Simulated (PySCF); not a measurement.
Molecule: Sn(Vi)(NH2)2(NMe2), SMILES C=[CH][Sn]([NH2])([NH2])[N](C)C. Atoms near the plane z = 0.0 Å, at the GFN2-xTB optimised geometry (x, y, z in Å): Sn3 (-0.1, -0.4, 0.0), N4 (-0.7, 1.5, 0.0), N5 (2.0, -0.4, 0.0), H12 (-0.3, 2.1, -0.8), H13 (-0.4, 2.0, 0.8), H14 (2.4, -1.3, 0.3), H15 (2.4, -0.3, -0.9).

Calculation: CAM-B3LYP/def2-SVP, def2 effective core potentials past Kr (PySCF). The core electrons that the potentials of Sn replace are not part of the density. Cells within 0.4 Å of a nucleus heavier than hydrogen are left out (blank, or x). The values are rescaled to run from 0 to 1.

```
|555555555555555555555555555|
|555555555555555555555555555|
|555555555555555555555555555|
|555555555555555555555555555|
|555555555555555555555555555|
|555555555555555555555555555|
|555555555555555555555555555|
|555555555555555555555555555|
|5555555555xxx55555555555555|
|5555555555xxx55555555555555|
|555555555542455555555555555|
|555555555555555555555555555|
|555555555556998555555555555|
|555555555559909855305555555|
|555555555569xx0954xx2555555|
|555555555569xx6954xx4555555|
|555555555559999655533555555|
|555555555555676555554555555|
|555555555555555555555555555|
|555555555555555555555555555|
|555555555555555555555555555|
|555555555555555555555555555|
|555555555555555555555555555|
|555555555555555555555555555|
|555555555555555555555555555|
|555555555555555555555555555|
|555555555555555555555555555|
```
Scale: ten equal steps from 0.000 (start of '0') to 1.00 (end of '9'), in the order '0123456789'; x runs from -4.50 to 4.50, y from -4.50 (bottom) to 4.50 (top).

Which quantity is mapped?
(A) electrostatic potential
(B) electron localisation function
(C) Laplacian of the electron density
(D) log10 of the electron density

C, Laplacian of the electron density. In full: Laplacian of the electron density (e/bohr⁵), clipped to [-1.50, 1.50].
